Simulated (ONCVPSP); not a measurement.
Configuration tests for protactinium (ONCV)

| Item | Value |
| --- | --- |
| Element | Pa |
| Generator | ONCVPSP 4.0.1 |
| Type | optimised norm-conserving Vanderbilt (ONCV) |
| Functional | PBE |
| Relativity | scalar-relativistic |
| Frozen core | [Xe] 4f14 |
| Valence charge | 23 |
| Reference configuration | 5d10 5f2 6s2 6p6 6d1.5 7s1.5 |
| Partial waves | 6s+7s: rc 2.10 bohr, ncon 4, nbas 8, qcut 5.6 1/bohr, 2 projectors; 6p: rc 2.80 bohr, ncon 5, nbas 10, qcut 5.1 1/bohr, 2 projectors, debl 1.4 Ha; 5d+6d: rc 1.45 bohr, ncon 4, nbas 8, qcut 9.5 1/bohr, 3 projectors, debl 1.1 Ha; 5f: rc 1.80 bohr, ncon 4, nbas 8, qcut 10.4 1/bohr, 2 projectors, debl 3.4 Ha |
| Local potential | polynomial inside 1.15 bohr (lpopt 4, dvloc0 2 Ha) |
| Core correction | Teter function, fcfact 1.75, rcfact 2.08 |

Energies are relative to the spin-unpolarised reference configuration 5d10 5f2 6s2 6p6 6d1.5 7s1.5; without spin polarisation the order of configurations can differ from experiment.

```json
{"valence configuration": "5d10 5f2 6s2 6p6 6d1 7s2", "charge": "0", "ΔE all-electron (eV)": "-0.914", "error AE − PS (meV)": "+0.9"}
{"valence configuration": "5d10 5f2 6s2 6p6 6d1 7s0", "charge": "+2", "ΔE all-electron (eV)": "17.500", "error AE − PS (meV)": "-8.7"}
{"valence configuration": "5d10 5f2 6s2 6p6 6d1 7s0 7p1", "charge": "+1", "ΔE all-electron (eV)": "9.546", "error AE − PS (meV)": "-4.5"}
```

(1) What are ΔE and the potential's error for 5d10 5f2 6s2 6p6 6d1 7s1?

Levels in the configuration 5d10 5f2 6s2 6p6 6d1 7s0 7p1:

```tsv
level	all-electron (eV)	pseudo (eV)
5d	-100.345	-100.356
5f	-9.522	-9.521
6s	-52.952	-52.944
6p	-29.636	-29.626
6d	-8.787	-8.789
7p	-5.976	-5.976
```

Note: ghosts flagged at negative energy: s at -70.5 eV; GHOST(+) flagged for p at 50.6 eV. A true bound ghost makes a file unfit for plane-wave use.

Results:

(1) ΔE = 5.675 eV all-electron; the error (AE − PS) is -2.2 meV.

Timing: the ONCVPSP run behind this took 6.1 s of wall time on one thread (processor not recorded).
